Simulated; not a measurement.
Dispersion coefficients C6 (hartree bohr^6) between ground-configuration atoms and ions, from the Casimir-Polder integral (3/pi) of alpha_A(iw) alpha_B(iw). Method: non-relativistic Kohn-Sham, exchange-only LDA, spin-polarised, spherical densities, point nucleus; computed with a radial shooting solver on a logarithmic mesh with Libxc functionals. Response by self-consistent Sternheimer equations with the Hartree and adiabatic exchange-only LDA kernel. For heavy and open-shell atoms this level of theory can miss by tens of per cent.

\begin{tabular}{lrrrrrrrrr}
C6 & Cd & In+ & Sn2+ & Sb3+ & Te4+ & I5+ & Xe6+ & Cs7+ & Ba8+ \\ \hline
Cd & 537.5 &  &  &  &  &  &  &  &  \\
In+ & 313.8 & 190.1 &  &  &  &  &  &  &  \\
Sn2+ & 216.2 & 133.8 & 95.39 &  &  &  &  &  &  \\
Sb3+ & 160.8 & 101.0 & 72.69 & 55.76 &  &  &  &  &  \\
Te4+ & 125.3 & 79.63 & 57.69 & 44.49 & 35.63 &  &  &  &  \\
I5+ & 100.8 & 64.62 & 47.09 & 36.46 & 29.30 & 24.17 &  &  &  \\
Xe6+ & 82.92 & 53.58 & 39.23 & 30.49 & 24.57 & 20.31 & 17.11 &  &  \\
Cs7+ & 69.47 & 45.18 & 33.22 & 25.90 & 20.92 & 17.33 & 14.62 & 12.52 &  \\
Ba8+ & 59.03 & 38.61 & 28.50 & 22.27 & 18.04 & 14.97 & 12.65 & 10.84 & 9.403 \\
\end{tabular}

Static polarisabilities (bohr^3): Cd ([Kr] 4d10 5s2) 57.58, In+ ([Kr] 4d10 5s2) 27.27, Sn2+ ([Kr] 4d10 5s2) 16.87, Sb3+ ([Kr] 4d10 5s2) 11.69, Te4+ ([Kr] 4d10 5s2) 8.645, I5+ ([Kr] 4d10 5s2) 6.671, Xe6+ ([Kr] 4d10 5s2) 5.308, Cs7+ ([Kr] 4d10 5s2) 4.322, Ba8+ ([Kr] 4d10 5s2) 3.585. The combination rule 2 Ca Cb / ((alpha_b/alpha_a) Ca + (alpha_a/alpha_b) Cb) gives 38.68 for Xe6+-Sn2+, against 39.23 from the integral.

Run times: 9 timed runs behind this took 1.1 to 1.3 s of wall time each (median 1.2 s), on one thread (processor not recorded).
